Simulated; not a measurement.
Values are calculated unless marked as measured or tabulated.
Ionisation ladder of germanium, from Ge XXI to Ge XXIX. Each ion is in the ground configuration listed by NIST, and IE = E(next ion) - E(this ion). Code: a radial shooting solver on a logarithmic mesh with Libxc functionals. Model: scalar-relativistic Kohn-Sham, LDA (Slater exchange, Perdew-Wang correlation), spin-polarised, spherical densities, finite nucleus; open shells are filled with parallel spins first; Fermi nuclear charge, rms radius 4.0742 fm.

species,configuration,E (hartree),"IE, Delta-SCF (eV)",-e(HOMO) (eV),HOMO,"IE, NIST (eV)",kind,error (eV)
Ge XXI,[Ne] 3s2,-1864.13517,836.35,817.48,3s,837,semi-emp.,-0.7
Ge XXII,[Ne] 3s1,-1833.39983,882.31,863.52,3s up,880.44,semi-emp.,+1.9
Ge XXIII,[Ne],-1800.97547,2188.6,2128.2,2p,2178.2,exp.,+10.4
Ge XXIV,[He] 2s2 2p5,-1720.54734,2310.4,2249.8,2p down,2304,semi-emp.,+6.4
Ge XXV,[He] 2s2 2p4,-1635.64127,2431.4,2371.7,2p down,2439,semi-emp.,-7.6
Ge XXVI,[He] 2s2 2p3,-1546.28947,2597.9,2533.1,2p up,2575,semi-emp.,+22.9
Ge XXVII,[He] 2s2 2p2,-1450.81733,2728.6,2663.6,2p up,2737,semi-emp.,-8.5
Ge XXVIII,[He] 2s2 2p1,-1350.54429,2858.0,2794.1,2p up,2882,semi-emp.,-23.9
Ge XXIX,[He] 2s2,-1245.51437,3067.2,3018.9,2s,3074,semi-emp.,-6.8

Reference values: NIST Atomic Spectra Database (exp. = measured, semi-emp. = semi-empirical, theory = theoretical value adopted there). Errors are taken from the NIST values before rounding. The ionisation energy per charge of the ion left behind rises most, in proportion, at Ge XXIII ([Ne]), from 40.105 to 95.155 eV. Against the entries that are not theoretical the mean signed error is 0.0 % and the largest +0.9 %. Open shells are spherical and high-spin; term and fine-structure splittings are not resolved.

Time and hardware: 10 timed runs behind this needed 0.05 to 4.3 s of wall time each (median 0.07 s), on one thread (processor not recorded).
